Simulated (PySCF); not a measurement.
I$_{2}$Sb (SMILES [I][Sb][I]), doublet, geometry from GFN2-xTB (the spin is typed, not shown lowest) (all electrons, no relativity). Base run: SVWN5/STO-3G run with PySCF.

Geometry (Å):
```xyz
3

Sb     1.0531     0.5302     0.2949
I     -0.8799     1.2545    -1.5231
I     -0.1334    -1.7647     1.2394
```
Charge 0, spin multiplicity 2.
Orbitals are unrestricted.
All else is at PySCF's defaults.
Base energy -19941.08509 Eh.

The base run was repeated with changes; each row names its change, and settings that it needs were set with it.

```
change                                                           ΔE vs base (eV)        outcome
---------------------------------------------------------------  ---------------  -------------
base                                                                        0.00      converged
charge = -1; multiplicity = 1                                               1.32      converged
charge = 2; multiplicity = 2; reference = restricted open-shell                -  not converged
charge = 0; multiplicity = 6                                                   -  not converged
reference = restricted open-shell                                           0.00      converged
charge = 1; multiplicity = 3                                                   -  not converged
charge = 1; multiplicity = 1                                                   …      converged
charge = 0; multiplicity = 4; reference = restricted open-shell                -  not converged
charge = 2; multiplicity = 2                                                   -  not converged
charge = 0; multiplicity = 6; reference = restricted open-shell                -  not converged
charge = 0; multiplicity = 4                                                   -  not converged
```

Task: What belongs in the gaps?

Result: 
- charge = 1; multiplicity = 1, ΔE vs base (eV): 5.81

Open shells are given as the SCF converged; they aren't shown to be the lowest states, and a large step between rows can be another state.

All states are at the same geometry, so the differences are vertical. Another spin state of an ion may lie lower. Anions depend strongly on diffuse functions, and one that lies above the neutral species isn't bound at this level. A row whose <S^2> is well above S(S+1) is a mixture of spin states.
